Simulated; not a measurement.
Vertical singlet–triplet gap (eV) of eight compounds of closed-shell metals: PBE beside PBE0, computed with an electronic-structure code for isolated molecules in the bases named; differences from unrounded values. The eight are the first of their class met in an unordered collection, after screening for sound electronic states; none was chosen by its value. Functionals give these values as differences of separate SCF runs (ΔSCF), EOM-CCSD as a root; each molecule has one DFT geometry for both levels.

| molecule | basis | PBE0 | PBE | difference |
|---|---|---|---|---|
| Zn(Br)(SiH3) (BrH3SiZn), SMILES [SiH3][Zn][Br] | def2-SVPD | 5.05 | … | … |
| Ga(PH2)3 (GaH₆P₃), SMILES [PH2][Ga]([PH2])[PH2] | def2-SVPD | 3.91 | … | … |
| Zn(Me)(OMe) (C2H6OZn), SMILES C[O][Zn][CH3] | def2-SVPD | 5.29 | … | … |
| C2H4FGaO, SMILES C=[CH][Ga]([OH])[F] | def2-SVPD | 3.93 | 4.09 | 0.16 |
| C2H8GaN, SMILES [CH3][Ga]([CH3])[NH2] | def2-SVPD | 5.41 | 5.15 | -0.26 |
| CH6AlNO2, SMILES [O](C)[Al]([NH2])[OH] | def2-SVPD | 5.37 | 4.89 | -0.48 |
| Al(H)(Me)2(OH2) (C2H9AlO), SMILES O.[CH3][AlH][CH3] (of its parts, which are bonded in the computed structure), neutral, multiplicity 1 | def2-SVPD | 5.73 | 5.20 | -0.52 |
| Ga(H)(OH)2(SH2) (GaH₅O₂S), SMILES S.[OH][GaH][OH] (of its parts, which are bonded in the computed structure), neutral, multiplicity 1 | def2-SVPD | 6.10 | 5.60 | -0.51 |

Q: Fill in the missing entries. (An estimate is asked for; the answer gives what the named calculation found.)

A: 
- Zn(Br)(SiH3) (BrH3SiZn), SMILES [SiH3][Zn][Br], PBE: 4.95
- Zn(Br)(SiH3) (BrH3SiZn), SMILES [SiH3][Zn][Br], difference: -0.10
- Zn(Me)(OMe) (C2H6OZn), SMILES C[O][Zn][CH3], PBE: 4.99
- Zn(Me)(OMe) (C2H6OZn), SMILES C[O][Zn][CH3], difference: -0.30
- Ga(PH2)3 (GaH₆P₃), SMILES [PH2][Ga]([PH2])[PH2], PBE: 3.68
- Ga(PH2)3 (GaH₆P₃), SMILES [PH2][Ga]([PH2])[PH2], difference: -0.23

PBE lies below PBE0 in 7 and above it in 1 of the eight; the mean signed difference is -0.28 and the largest -0.52 eV.
